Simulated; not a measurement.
Results at the PBE0-D4/def2-TZVP geometry: HOMO–LUMO gap (PBE/def2-TZVPP) 5.49 eV; HOMO energy (PBE0/def2-TZVPP) -8.13 eV; LUMO energy (PBE0/def2-TZVPP) 0.04 eV.

Each molecule was computed in one conformer, which needn't be the lowest.

(1) Which molecule gave them?
A. `O=C=[N][GeH]([Cl])[Cl]`
B. `N#[C][Ge]([C]#N)([C]#N)[C]#N`
C. `C[O][Ge]([OH])([O]C)[O]C`
D. `[OH][GeH]([OH])[Cl]`

Results:

(1) C. The others give `O=C=[N][GeH]([Cl])[Cl]`: 5.42, -9.12, -1.28; `[OH][GeH]([OH])[Cl]`: 6.42, -9.21, -0.11; `N#[C][Ge]([C]#N)([C]#N)[C]#N`: 6.10, -11.38, -2.75.

Wall times of runs on species here: PBE0-D4/def2-TZVP vibrational analysis (3 runs), 93 s to 2.1 min each. They ran on 2 to 4 threads of AMD EPYC 7B13 or AMD EPYC 7R13, plus one NVIDIA H100 GPU for one of the runs. Shared hosts and GPUs; development build.
